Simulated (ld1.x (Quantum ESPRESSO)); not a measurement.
# francium TM semilocal: all-electron and pseudo phase curves

ld1.x (Quantum ESPRESSO) 7.5 input, shortened:

```
&input
   title='Fr', zed=87., rel=1, dft='PBE', iswitch=3,
   config='[Rn] 5f-2 6d-2 7s1 7p0'
 /
 &inputp
   pseudotype=1, tm=.true., lloc=0,
   nlcc=.true., new_core_ps=.true., rcore=2.80
 /
4
7P  2  1   0.00   0.00  3.55  3.55  0.0
6D  3  2  -2.00   0.20  3.80  3.80  0.0
5F  4  3  -2.00   0.05  4.35  4.35  0.0
7S  1  0   1.00   0.00  4.05  4.05  0.0
 &test
   configts(1)='7s1 7p0'
 /
```

The phase is arctan(r·u′/u) with u = r·R(r), unwrapped; energies in Ry, scanned from -2 to 5 Ry. A pole is an energy at which the radial function vanishes at the test radius. The pseudo phase is shifted by a multiple of π to meet the all-electron one at the reference energy, and phase errors are pseudo minus all-electron; the curves can meet again beyond the range given. Levels narrower than the energy grid can be missing from the lists of poles.

Question: For each channel, where are the poles, and over which energies does the pseudopotential scatter like the atom?

Answer:

```json
{"channel": "s", "radius (bohr)": "4.72", "reference energy (Ry)": "-0.16", "poles, all-electron": "0.55, 3.44", "poles, pseudo": "0.50, 2.14, 4.32", "unbroken range about the reference energy with phases within 0.05 rad": "below 0.8", "phase error 1 Ry above the reference energy (rad)": "-0.050"}
{"channel": "p", "radius (bohr)": "4.72", "reference energy (Ry)": "-0.04", "poles, all-electron": "-0.86, 1.27, 4.42", "poles, pseudo": "2.29", "unbroken range about the reference energy with phases within 0.05 rad": "-0.5 to 0.0", "phase error 1 Ry above the reference energy (rad)": "+0.186"}
{"channel": "d", "radius (bohr)": "4.72", "reference energy (Ry)": "0.20", "poles, all-electron": "0.38, 2.52", "poles, pseudo": "0.38, 2.42", "unbroken range about the reference energy with phases within 0.05 rad": "below 1.1", "phase error 1 Ry above the reference energy (rad)": "-0.119"}
{"channel": "f", "radius (bohr)": "4.72", "reference energy (Ry)": "0.05", "poles, all-electron": "0.67, 1.99, 4.56", "poles, pseudo": "0.81, 2.90", "unbroken range about the reference energy with phases within 0.05 rad": "below 0.3", "phase error 1 Ry above the reference energy (rad)": "+0.656"}
```

Note: ghost state, extra bound levels that the all-electron valence spectrum of the same l lacks: p at -0.49 eV; the semilocal form is local in each channel, so this says nothing of the separable form that plane-wave codes build from it. A true bound ghost makes a file unfit for plane-wave use.

Phases in the d channel:

| E (Ry) | all-electron | pseudo |
| --- | --- | --- |
| -2.00 | 1.420 | 1.420 |
| -1.76 | 1.409 | 1.409 |
| -1.52 | 1.397 | 1.397 |
| -1.28 | 1.380 | 1.380 |
| -1.04 | 1.358 | 1.358 |
| -0.80 | 1.325 | 1.325 |
| -0.56 | 1.269 | 1.269 |
| -0.32 | 1.146 | 1.145 |
| -0.08 | 0.573 | 0.570 |
| 0.16 | -1.267 | -1.267 |
| 0.40 | -1.587 | -1.588 |
| 0.64 | -1.723 | -1.725 |
| 0.88 | -1.877 | -1.886 |
| 1.12 | -2.275 | -2.332 |
| 1.36 | -3.754 | -3.881 |
| 1.60 | -4.386 | -4.423 |
| 1.84 | -4.553 | -4.573 |
| 2.08 | -4.631 | -4.647 |
| 2.32 | -4.680 | -4.695 |
| 2.56 | -4.718 | -4.734 |
| 2.80 | -4.751 | -4.773 |
| 3.04 | -4.786 | -4.818 |
| 3.28 | -4.830 | -4.886 |
| 3.52 | -4.896 | -5.032 |
| 3.76 | -5.037 | -5.678 |
| 4.00 | -5.585 | -7.306 |
| 4.24 | -7.193 | -7.623 |
| 4.48 | -7.583 | -7.723 |
| 4.72 | -7.698 | -7.773 |
| 4.96 | -7.754 | -7.806 |

Timing: the run behind this took 1.1 s of wall time on one thread (processor not recorded).
